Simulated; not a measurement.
Reactions of C3H7BSi (`B[SiH](C)C#C`).

Isolated molecules relaxed with PBE0-D4/def2-TZVP; ΔE leaves out vibrations. CCSD(T)/CBS is the MP2 limit (def2-TZVPP, def2-QZVPP) plus CCSD(T) − MP2 in def2-TZVPP, frozen cores. This one scheme is used for every species. DFT in def2-TZVPP. def2 core potentials past Kr. For In outer-core shells are correlated without core-valence functions, which leaves a few kJ/mol of doubt a bond. Each species was taken in one conformer, which may not be the lowest.

```
                                                                       reaction  B2PLYP (kJ/mol)  MP2/CBS(def2) (kJ/mol)  HF/CBS(def2) (kJ/mol)  CCSD(T)/CBS(def2) (kJ/mol)
                  `B[SiH](C)C#C` + `[Cl][InH2]` → `C#[C][InH][Cl]` + `B[SiH2]C`               13                      11                     10                          11
`B[SiH](C)C#C` + `[CH3][Al]([F])[CH2]O` → `B[SiH](C)CO` + `C#[C][Al]([CH3])[F]`              -29                     -31                    -33                         -32
                                  `B[SiH](C)C#C` + `BF` → `B[SiH](C)BF` + `C#C`               65                      73                     79                          62
                               `B[SiH](C)C#C` + `BN=C` → `C#CBN=C` + `B[SiH2]C`               -4                       0                     -4                          -1
```

Largest T1 diagnostic: 0.016, for `BN=C`.

Wall times of runs on species here (4 to 14 atoms): PBE0-D4/def2-TZVPP single point (12 runs), 0.3 to 4.7 s each; PBE0-D4/def2-TZVP vibrational analysis (9 runs), 2.1 s to 3.9 min each. They ran on 2 to 4 threads of various AMD EPYC, Arm Neoverse and Intel Xeon processors (where recorded). Some hosts were shared, so the times are rough. The program was a development build.
